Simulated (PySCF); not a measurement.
Species: C5H10NOPSi.
Numbering: `[CH3:1][N:2]([CH3:3])[c:4]1[o:5][cH:6][c:7]([SiH3:8])[p:9]1` (hydrogens: H10, H11, H12 on C1; H13, H14, H15 on C3; H16 on C6; H17, H18, H19 on Si8)

All values: PBE0/pcSseg-1 (PySCF, non-relativistic), on one gas-phase PBE0-D3(BJ)/def2-SVP geometry that isn't relaxed in the solvent. The solvent is an IEF-PCM continuum (van der Waals radii × 1.2). Only the electrostatic response of the medium enters.

Gas phase at PBE0/pcSseg-1: HOMO -5.49 eV, LUMO -0.01 eV, dipole 3.58 D.

Q: What does the continuum do to the energy, the frontier levels and the dipole at PBE0/pcSseg-1 in cyclohexane and acetone?

A: 
| solvent | ε | E(solvent) − E(gas) (kcal/mol) | polarisation term (kcal/mol) | distortion of the solute (kcal/mol) | HOMO (eV) | LUMO (eV) | dipole (D) |
| --- | --- | --- | --- | --- | --- | --- | --- |
| cyclohexane | 2.017 | -1.81 | -1.96 | 0.15 | -5.50 | -0.02 | 4.07 |
| acetone | 20.49 | -4.51 | -5.56 | 1.05 | -5.59 | -0.13 | 4.82 |

Polarisation term: ½ Σ q·V over the induced surface charges. Distortion: the rise of the solute's own energy as its density leaves the gas-phase optimum. From cyclohexane to acetone the lowering changes by a factor 2.50, Onsager's factor (ε − 1)/(2ε + 1) by 2.30 and ε itself by 10.2.

Q: Which radius a makes the point-dipole formula ΔE = −[(ε − 1)/(2ε + 1)]·μ²/a³ give the value in acetone, with the gas-phase dipole?

A: μ = 1.409 au and |ΔE| = 0.00718 Eh give a = 2.67 Å; the farthest nucleus lies 4.66 Å from the centroid of the nuclei, so such a sphere wouldn't even hold the nuclei. The formula assumes a rigid point dipole at the centre of a sphere.

Q: Which Mulliken charges (PBE0/pcSseg-1) respond most in acetone (means over atoms taken as equivalent)?

A: 
| atoms | environment | gas (e) | solvent (e) | change |
| --- | --- | --- | --- | --- |
| P9 | phosphorus bonded to 2 C | +0.290 | +0.202 | -0.088 |
| H16 | aromatic hydrogen | +0.113 | +0.137 | +0.024 |
| C4 | aromatic carbon bearing nitrogen | +0.254 | +0.268 | +0.014 |
| C7 | substituted aromatic carbon | -0.732 | -0.743 | -0.011 |
| H10 (×6) | methyl hydrogen | +0.130 | +0.140 | +0.010 |
| C1/C3 | N-methyl carbon | -0.086 | -0.091 | -0.005 |
| Si8 | SiH3 silicon | +0.576 | +0.581 | +0.005 |
| N2 | aniline-type nitrogen | -0.664 | -0.660 | +0.004 |

Q: Which Mayer bond orders change most in acetone?

A: 
```json
{"bond": "N2–C4", "length (Å)": "1.356", "gas": "1.079", "solvent": "1.118", "change": "+0.039"}
{"bond": "P9–C4", "length (Å)": "1.748", "gas": "1.379", "solvent": "1.347", "change": "-0.032"}
{"bond": "C7–P9", "length (Å)": "1.804", "gas": "1.062", "solvent": "1.047", "change": "-0.015"}
{"bond": "C1–N2", "length (Å)": "1.443", "gas": "0.953", "solvent": "0.941", "change": "-0.012"}
{"bond": "N2–C3", "length (Å)": "1.439", "gas": "0.961", "solvent": "0.952", "change": "-0.009"}
{"bond": "C4–O5", "length (Å)": "1.342", "gas": "1.040", "solvent": "1.044", "change": "+0.004"}
{"bond": "C6–C7", "length (Å)": "1.354", "gas": "1.663", "solvent": "1.667", "change": "+0.004"}
{"bond": "C1–H12", "length (Å)": "1.100", "gas": "0.960", "solvent": "0.956", "change": "-0.004"}
```

Q: How do the nuclear quadrupole coupling constants eQVzz/h respond in acetone?

A: 
```tsv
nucleus	Q (barn)	gas (MHz)	solvent (MHz)	η gas	η solvent
14N at N2	0.02044	-5.52	-5.16	0.05	0.08
17O at O5	-0.0256	-9.29	-9.26	0.15	0.15
```

Time: 45 s of wall time; peak memory 1.2 GiB. Hardware: Intel Xeon Platinum 8488C, one thread, shared host. This is the whole shielding run at PBE0/pcSseg-1 in acetone, SCF included.

Conformer computed: `[CH3:1][N:2]([CH3:3])[c:4]1[o:5][cH:6][c:7]([SiH3:8])[p:9]1`: C1–N2–C4–O5 18°.
